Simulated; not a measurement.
Reactions of `[SiH3]B1C[SiH]1[SiH3]`.

Program: an electronic-structure code. Geometries: PBE0-D4/def2-TZVP. ΔE: electronic, gas phase. CCSD(T)/CBS is the MP2 limit (def2-TZVPP, def2-QZVPP) plus CCSD(T) − MP2 in def2-TZVPP, frozen cores. This one scheme is used for every species. DFT in def2-TZVPP. B3LYP here is the variant with VWN-RPA as its local correlation; programs differ in this. def2 core potentials past Kr. For Sc, Sn outer-core shells are correlated without core-valence functions, which leaves a few kJ/mol of doubt a bond. Scalar relativity is left out up to krypton. One conformer a species, not always the lowest.

| reaction | CCSD(T)/CBS(def2) (eV) |
| --- | --- |
| `[SiH3]B1C[SiH]1[SiH3]` + `BN[SiH2]C` → `BN([SiH3])[SiH2]C` + `[SiH3]B1C[SiH2]1` | ? |
| `[SiH3]B1C[SiH]1[SiH3]` + `NC([SiH3])S` → `NC([SiH3])S[SiH3]` + `[SiH3]B1C[SiH2]1` | -0.47 |
| `[SiH3]B1C[SiH]1[SiH3]` + `[NH2][Sn][OH]` → `[NH2][Sn][O][SiH3]` + `[SiH3][SiH]1BC1` | -1.10 |
| `[SiH3]B1C[SiH]1[SiH3]` + `NB(F)F` → `[SiH3][SiH]1BC1` + `FB(F)N[SiH3]` | -0.41 |
| `[SiH3]B1C[SiH]1[SiH3]` + `C=C(N)N` → `NC(N)=C[SiH3]` + `[SiH3]B1C[SiH2]1` | -0.02 |
| `[SiH3]B1C[SiH]1[SiH3]` + `CB(O)S` → `CB(S)O[SiH3]` + `[SiH3][SiH]1BC1` | ? |
| `[SiH3]B1C[SiH]1[SiH3]` + `C[O][Sc]([OH])[Cl]` → `C[O][Sc]([Cl])[O][SiH3]` + `[SiH3][SiH]1BC1` | -1.12 |
| `[SiH3]B1C[SiH]1[SiH3]` + `NC(N)=O` → `NC(=O)N[SiH3]` + `[SiH3][SiH]1BC1` | -0.51 |
| `[SiH3]B1C[SiH]1[SiH3]` + `F[C@@H]1O[C@H]1F` → `F[SiH]1CB1[SiH3]` + `F[C@H]1O[C@H]1[SiH3]` | ? |
| `[SiH3]B1C[SiH]1[SiH3]` + `BC(F)[SiH3]` → `BC(F)([SiH3])[SiH3]` + `[SiH3]B1C[SiH2]1` | 0.05 |

(1) Fill in the missing values. (An estimate is asked.)

Largest T1 diagnostic: 0.017, for `[NH2][Sn][OH]`.

Results:

(1) Computed: `[SiH3]B1C[SiH]1[SiH3]` + `BN[SiH2]C` → `BN([SiH3])[SiH2]C` + `[SiH3]B1C[SiH2]1`: -0.31 eV; `[SiH3]B1C[SiH]1[SiH3]` + `CB(O)S` → `CB(S)O[SiH3]` + `[SiH3][SiH]1BC1`: -0.83 eV; `[SiH3]B1C[SiH]1[SiH3]` + `F[C@@H]1O[C@H]1F` → `F[SiH]1CB1[SiH3]` + `F[C@H]1O[C@H]1[SiH3]`: -1.79 eV.

Wall times of runs on species here (6 to 15 atoms): PBE0-D4/def2-TZVPP single point (24 runs), 0.95 to 13 s each on 2 to 4 threads, plus one NVIDIA H100 GPU for 3 of the runs; PBE0-D4/def2-TZVP vibrational analysis (16 runs), 26 s to 3.8 min each on 2 to 4 threads, plus one NVIDIA H100 GPU for 2 of the runs. They ran on various AMD EPYC, Arm Neoverse and Intel Xeon processors (where recorded). Some hosts and some GPUs were shared, so the times are rough. The program was a development build.
